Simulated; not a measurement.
Reactions of ClFH6InNSi2 (`[F][In]([Cl])[N]([SiH3])[SiH3]`).

Program: an electronic-structure code. Geometries: PBE0-D4/def2-TZVP. ΔE: electronic, gas phase. CBS: MP2 limit from def2 TZ/QZ plus the TZ coupled-cluster correction, frozen cores. This one scheme is used for every species, atoms too. DFT in def2-TZVPP. Open shells (•) are unrestricted, without spin–orbit coupling. Spin–orbit coupling would lower the free atoms: a little for Cl, F, Si; strongly for In. Elements past krypton have def2 core potentials. Bonds to In are less sure, by a few kJ/mol each and by 10 to 20 or more in all where they break to atoms, as the def2 sets lack core-valence functions. Each species was taken in one conformer, which may not be the lowest.

| reaction | PBE-D4 (eV) | MP2/CBS(def2) (eV) | B97M-V (eV) | CCSD(T)/CBS(def2) (eV) |
| --- | --- | --- | --- | --- |
| `[F][In]([Cl])[N]([SiH3])[SiH3]` + CH₃OH → `C[O][In]([F])[Cl]` + `[SiH3]N[SiH3]` | 0.04 | 0.20 | 0.00 | 0.16 |
| `[F][In]([Cl])[N]([SiH3])[SiH3]` + HCl → `[SiH3][N]([SiH3])[In]([Cl])[Cl]` + H–F | -0.58 | -0.71 | -0.55 | -0.65 |
| `[F][In]([Cl])[N]([SiH3])[SiH3]` + H–F → `[F][In]([F])[Cl]` + `[SiH3]N[SiH3]` | -0.23 | 0.03 | -0.36 | -0.04 |
| `[F][In]([Cl])[N]([SiH3])[SiH3]` + `O[SiH3]` → `[F][In]([Cl])[O][SiH3]` + `[SiH3]N[SiH3]` | -0.07 | 0.00 | -0.17 | -0.04 |
| `[F][In]([Cl])[N]([SiH3])[SiH3]` + H₂ → `[F][InH][Cl]` + `[SiH3]N[SiH3]` | -0.12 | 0.17 | -0.23 | 0.06 |
| `[F][In]([Cl])[N]([SiH3])[SiH3]` → Cl• + F• + 6 H• + In• + N• + 2 Si• | 37.62 | 38.56 | 37.92 | 38.10 |
| `[F][In]([Cl])[N]([SiH3])[SiH3]` + `O=C/C=C\O` → `[F][In-]1([Cl])[O]C=CC=[O+]1` + `[SiH3]N[SiH3]` | -0.94 | -1.04 | -1.23 | -1.11 |
| `[F][In]([Cl])[N]([SiH3])[SiH3]` + `CC(C)(C)O` → `CC(C)(C)[O][In]([F])[Cl]` + `[SiH3]N[SiH3]` | -0.06 | 0.03 | -0.11 | 0.02 |

Largest T1 diagnostic: 0.018, for `O=C/C=C\O`.

Wall times of runs on species here (2 to 17 atoms): PBE-D4/def2-TZVPP single point (16 runs), 0.1 to 9.5 s each on 2 to 4 threads, plus one NVIDIA H100 GPU for 4 of the runs; PBE0-D4/def2-TZVP vibrational analysis (14 runs), 0.15 s to 2.8 min each on 2 to 4 threads, plus one NVIDIA H100 GPU for 3 of the runs. They ran on AMD EPYC 7R13 or Arm Neoverse V1 (where recorded). Some hosts and some GPUs were shared, and the program was a development build.
